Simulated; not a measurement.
C₃H₉NSi (`C=CCN[SiH3]`), 14 atoms. Charge 0, multiplicity 1. All runs use 4 threads of a server CPU on a shared host. Correlated methods freeze the cores.

Problem. Give the basis size and wall time and peak host memory of each of these runs. RKS r2SCAN-D4/def2-TZVPP energy and forces; RKS CAM-B3LYP-D4/def2-TZVPP energy; RKS PBE0-D4/def2-TZVPP energy; RKS ωB97M-V/def2-QZVPP energy; RKS PBE0-D4/def2-TZVP relaxation (16 steps); RKS B3LYP-D4/def2-TZVPP energy and forces; RHF-CCSD(T)/def2-SVP energy; direct RPA on PBE orbitals/def2-TZVPP energy; RKS PBE0-D4/def2-SVP energy; RHF-MP2/def2-QZVPP energy; RHF-CCSD(T)/def2-TZVPP energy; RKS PBE0-D4/def2-TZVP frequencies. (An estimate is asked.)

Solution. The calculation gave: Other jobs shared the machine, so times are rough.

```tsv
level	job	functions	wall time	peak host memory (GiB)
RKS PBE0-D4/def2-SVP	energy	119	1.3 s	0.27
RKS PBE0-D4/def2-TZVPP	energy	292	4.2 s	0.74
RKS CAM-B3LYP-D4/def2-TZVPP	energy	292	4.8 s	0.86
RKS r2SCAN-D4/def2-TZVPP	energy and forces	292	6.5 s	0.43
RKS B3LYP-D4/def2-TZVPP	energy and forces	292	7.5 s	0.9
RHF-CCSD(T)/def2-SVP	energy	119	9.5 s	0.67
direct RPA on PBE orbitals/def2-TZVPP	energy	292	9.5 s	0.8
RKS ωB97M-V/def2-QZVPP	energy	568	33 s	2.7
RHF-MP2/def2-QZVPP	energy	568	49 s	4.4
RKS PBE0-D4/def2-TZVP	relaxation (16 steps)	215	67 s	0.56
RKS PBE0-D4/def2-TZVP	frequencies	215	4.2 min	0.55
RHF-CCSD(T)/def2-TZVPP	energy	292	5.4 min	9.1
```

B3LYP here is the variant with VWN-RPA as its local correlation; programs differ in this.
